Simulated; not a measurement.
Results of a calculation; reference values are marked as such.
Species: Bh3+. Configuration: [Xe] 4f14 5d10 5f14 6s1.75 6p6 6d4 6f0.25 (fractional occupations, a model configuration). Code: a radial shooting solver on a logarithmic mesh with Libxc functionals. Model: scalar-relativistic Kohn-Sham, PBE, spin-unpolarised, spherical densities, point nucleus.

Normalised radial functions P(r) = r R(r), r in bohr:

r,6d
0.001724,0.0001
0.002393,0.0002
0.003322,0.0005
0.004611,0.0011
0.006402,0.0024
0.008887,0.0055
0.01234,0.0121
0.01699,0.0253
0.02358,0.0504
0.03274,0.0921
0.04545,0.1474
0.06309,0.1912
0.08758,0.1674
0.1216,0.0229
0.1674,-0.1848
0.2324,-0.2543
0.3226,-0.0060
0.4479,0.3422
0.6218,0.3124
0.8631,-0.1743
1.198,-0.6800
1.65,-0.8294
2.291,-0.6250
3.18,-0.3015
4.414,-0.0847
6.128,-0.0114
8.506,-0.0005
11.81,0.0000

6d: eigenvalue -32.321 eV, 3 radial nodes at r = 0.126, 0.324, 0.781 bohr, <r> = 1.87 bohr, 90 % of the charge inside 2.77 bohr.

The calculation behind this took 0.31 s on one thread (processor not recorded).
